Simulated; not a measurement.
These are the eigenvalues of the occupied orbitals of an atom or ion with whole-number occupations (hartree). Method: Dirac Kohn-Sham, BLYP, spin-unpolarised, spherical densities, finite nucleus; Fermi nuclear charge, rms radius of each element as measured or else 0.836 A^(1/3) + 0.57 fm; computed with a radial shooting solver on a logarithmic mesh with Libxc functionals.

orbital  eigenvalue
1s1/2     -5920.780
2s1/2     -1167.331
2p1/2     -1133.546
2p3/2     -855.2451
3s1/2     -307.3940
3p1/2     -291.2901
3p3/2     -225.0056
3d3/2     -199.7373
3d5/2     -187.5375
4s1/2     -84.95101
4p1/2     -77.27659
4p3/2     -58.89241
4d3/2     -46.85489
4d5/2     -43.69733
4f5/2     -27.84401
4f7/2     -26.94212
5s1/2     -21.07297
5p1/2     -17.78557
5p3/2     -12.80086
5d3/2      -7.99545
5d5/2      -7.26625
6s1/2      -3.90876
6p1/2      -2.84395
6p3/2      -1.96188
5f5/2      -1.81639
5f7/2      -1.68896
6d3/2      -0.81002
7s1/2      -0.80971

Which element is it, and in what charge state? The configuration may be excited.

Answer. Z = 105, dubnium, charge +2: Db2+ in [Rn] 5f(5/2: 5, 7/2: 8) 6d(3/2: 2, 5/2: 0) 7s2. The list shows which subshells hold electrons but not how many an open one holds; the 1s level, -5920.8 hartree, gives Z - s = 108.8 by -(Z - s)^2/2, which with screening and relativity narrows Z to a few neighbours, and the depths of the outer levels then fix element, charge and occupations together.

The run behind this took 0.27 s of wall time on one thread (processor not recorded).
